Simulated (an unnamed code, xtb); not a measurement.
## Relative energy of two isomers of C3H9NSi3

We compare a, `N#C[SiH2]C1[SiH2]C[SiH2]1`, a singlet, with b, `N#C[Si@H]1C[SiH2]C[SiH2]1`, a singlet. Both are isolated molecules in the gas phase, relaxed with B3LYP/def2-SVP; the shapes shown needn't be the lowest conformers.

a (Å):

| atom | x (Å) | y (Å) | z (Å) |
| --- | --- | --- | --- |
| C | -1.4680 | 0.5227 | 1.1799 |
| C | 1.1169 | 1.4836 | -0.0809 |
| C | 0.0123 | 0.8547 | -2.5085 |
| N | -2.5066 | 0.0793 | 0.9072 |
| Si | 0.2271 | 1.2402 | 1.5390 |
| Si | 0.2017 | 2.4478 | -1.4777 |
| Si | 1.2037 | -0.0107 | -1.2967 |
| H | -0.0145 | 2.5105 | 2.2776 |
| H | 0.9002 | 0.2667 | 2.4429 |
| H | 2.1078 | 1.9053 | 0.1619 |
| H | -1.0649 | 3.1144 | -1.0564 |
| H | 1.0988 | 3.4594 | -2.1090 |
| H | -1.0087 | 0.4434 | -2.4435 |
| H | 0.3059 | 0.8964 | -3.5675 |
| H | 2.5825 | -0.1812 | -1.8410 |
| H | 0.7384 | -1.3104 | -0.7307 |

b (Å):

```xyz
16

C    -0.1794   -1.8417   -0.9595
C    -1.9668   -0.0034    0.7253
C    -0.5141    2.5476   -0.0085
N     0.6016   -2.7006   -0.9066
Si   -1.4034   -0.4312   -1.0371
Si   -0.8214    1.3443    1.4325
Si   -0.2783    1.5763   -1.6344
H    -2.5076   -0.8981   -1.9208
H    -2.0212   -0.8944    1.3715
H    -2.9897    0.4096    0.6543
H     0.4698    0.7277    1.8583
H    -1.4363    2.0272    2.6094
H     0.3419    3.2131    0.1915
H    -1.4038    3.1931   -0.1180
H    -0.8859    2.2730   -2.8066
H     1.1623    1.3167   -1.9189
```

Quicker runs give these differences E(b) − E(a): GFN2-xTB −6.6 kcal/mol; HF/STO-3G −25.7 kcal/mol (at GFN2-xTB geometries); r2SCAN-D4/def2-SVP −12.1 kcal/mol (at GFN2-xTB geometries).

**Question.** Estimate E(b) − E(a) at the level CCSD(T)/def2-SVP + ΔMP2/def2-TZVPP.

**Answer.** Calculated at CCSD(T)/def2-SVP + ΔMP2/def2-TZVPP: E(b) − E(a) = −8.4 kcal/mol, so structure b lies lower.

How the difference moves with the method:

```
                             level        geometry  E(b) − E(a) (kcal/mol)  departure from the last row (kcal/mol)  job, with rough time for the two
                          GFN2-xTB        GFN2-xTB                      −6.6                                    +1.8                      optimisation
                         HF/STO-3G        GFN2-xTB                     −25.7                                   −17.3               single point, 0.4 s
                r2SCAN-D4/def2-SVP        GFN2-xTB                     −12.1                                    −3.7               single point, 3.9 s
                    B3LYP/def2-SVP  B3LYP/def2-SVP                     −11.1                                    −2.8                optimisation, 53 s
                       HF/def2-SVP  B3LYP/def2-SVP                      −8.9                                    −0.5           part of the CCSD(T) run
                      MP2/def2-SVP  B3LYP/def2-SVP                      −8.5                                    −0.1           part of the CCSD(T) run
                  CCSD(T)/def2-SVP  B3LYP/def2-SVP                      −9.6                                    −1.2                      single point
CCSD(T)/def2-SVP + ΔMP2/def2-TZVPP  B3LYP/def2-SVP                      −8.4                                                        single point, 69 s
```

As drawn, b has 1 Si–Si, 1 C–H in place of 1 C–Si, 1 Si–H. Structure a has a 4-membered ring, b a 5-membered ring.

The levels shown agree on the order. The largest departure from CCSD(T)/def2-SVP + ΔMP2/def2-TZVPP is that of HF/STO-3G, 17.3 kcal/mol. The last row adds to CCSD(T) the change of the MP2 difference between the two basis sets, here +1.2 kcal/mol.

With thermal terms from frequencies at re-optimised GFN2-xTB minima (ideal gas, soft modes damped towards free rotors, one conformer each, 298.15 K, 1 atm): on the last row, ΔE + ΔZPE = −6.3, ΔH = −6.5, ΔG = −6.2 kcal/mol.

The correlated steps freeze 19 core orbitals. Mirror images aren't counted in ΔG. Run with the unnamed code, xtb 6.7.1; the last row on 4 threads of Arm Neoverse V2 on a shared host.
